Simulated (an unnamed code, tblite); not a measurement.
Cost and result up the ladder for [closo-2-CB4 (H on C)]- (CH5B4⁻) (10 atoms). Charge -1, multiplicity 1. Geometry: B3LYP-D4/def2-SVPD.

```tsv
atom	x (Å)	y (Å)	z (Å)
C1	0.387	-0.449	0.638
B2	0.552	0.626	-0.684
B3	-0.157	1.004	0.779
B4	0.141	-0.986	-0.804
B5	-1.067	-0.030	-0.163
H6	0.875	-1.015	1.439
H7	1.349	1.259	-1.327
H8	-0.199	1.811	1.666
H9	0.375	-2.015	-1.375
H10	-2.257	-0.204	-0.167
```

The unnamed code on 4 threads of Intel Xeon Platinum 8488C on a shared host; xTB runs through tblite on one thread. Times are rough, summed over both states, and most runs start from the orbitals of an earlier one. PBE0-D4/def2-TZVPD serves as the yardstick here, not as an exact answer. The other state is a doublet.

The xTB rows come from tblite.

Raw xTB energies of ions are shifted by several eV.

```csv
level,functions,vertical IE (eV),difference from PBE0-D4/def2-TZVPD (eV),remarks
PBE-D4/def2-TZVPD,230,2.78,0.05,HOMO above zero (-1 singlet)
r2SCAN-D4/def2-TZVPD (with forces),230,2.63,-0.09,–
GFN2-xTB,25,5.26,2.54,–
GFN1-xTB,30,7.17,4.44,–
PBE0-D4/def2-TZVPD,230,2.72,0.00,–
```

(1) Estimate how long each takes.

Results:

(1) PBE-D4/def2-TZVPD 4.2 s; PBE0-D4/def2-TZVPD 5.9 s; r2SCAN-D4/def2-TZVPD (with forces) 7.4 s. On shared hardware such times vary by a factor of up to 3.

Run times on Intel Xeon Platinum 8488C: r2SCAN-D4/def2-TZVPD single point in the unnamed code (2 runs), 2.8 to 4.7 s each on 4 threads. The machines were shared, and the unnamed code was a development build.
